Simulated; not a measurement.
Input (CCSD(T)/6-31G):

Input:
```yaml
crystal:
  periodic: [false, false, false]
  atoms:
    - {symbol: Sc, position_ang: [0.43927045, 0.01866351, -0.05521046]}
    - {symbol: F, position_ang: [-0.67931969, 1.11072508, -0.88016194]}
    - {symbol: F, position_ang: [-0.34564468, -1.15427328, 1.00898635]}
basis:
  gaussian:
    orbitals: 6-31G
total_charge: 1
magnetization: {spin_polarized: false}
correlation: {method: ccsd_t, electrons: outside_noble_gas}
```

Output:

```
Functional definition: HF
integrals: 0.02 GiB planned
552 factors; integrals over basis functions are off by at most 2.1e-4 eV
mean field: 0.12 GiB planned
mean field evaluation 1: about -26068.5614 eV, gradient 8.4e1 eV
mean field evaluation 2: about -26068.6611 eV, gradient 8.3e1 eV
mean field evaluation 4: about -26080.5751 eV, gradient 3.4e0 eV
mean field evaluation 8: about -26080.6972 eV, gradient 2.0e-1 eV
mean field evaluation 16: about -26069.6054 eV, gradient 8.5e1 eV
mean field -26080.69739073 eV, -958.4479509778 hartree, gradient 2.7e-6 eV, S^2 0.000000; 0 other end points of the search recorded, 0 dependent functions left out
11 core orbitals not correlated
reference -26080.69739073 eV, -958.4479509778 hartree; 8, 8 occupied and 28, 28 virtual orbitals, 552 factors
second order -8.41218770 eV of doubles, -0.00000000 eV of singles
coupled cluster: 0.07 GiB planned
cycle   1  -7.50256076 eV  change    9.1e-1 eV  update   1.7e-1
cycle   2  -8.00350264 eV  change   -5.0e-1 eV  update   8.1e-2
cycle   3  -8.05826982 eV  change   -5.5e-2 eV  update   3.0e-2
cycle   4  -8.06011754 eV  change   -1.8e-3 eV  update   6.0e-3
cycle   5  -8.05618957 eV  change    3.9e-3 eV  update   1.9e-3
cycle   6  -8.05578643 eV  change    4.0e-4 eV  update   7.9e-4
cycle   7  -8.05604785 eV  change   -2.6e-4 eV  update   3.2e-4
cycle   8  -8.05602983 eV  change    1.8e-5 eV  update   8.6e-5
cycle   9  -8.05603132 eV  change   -1.5e-6 eV  update   3.6e-5
cycle  10  -8.05605308 eV  change   -2.2e-5 eV  update   1.2e-5
cycle  11  -8.05604736 eV  change    5.7e-6 eV  update   5.3e-6
perturbative correction -0.31572141 eV, -0.0116025476 hartree
Total energy: -26089.06915950 eV, -958.7556078052 hartree
```

The spin state was set by rule; other spins were not relaxed.
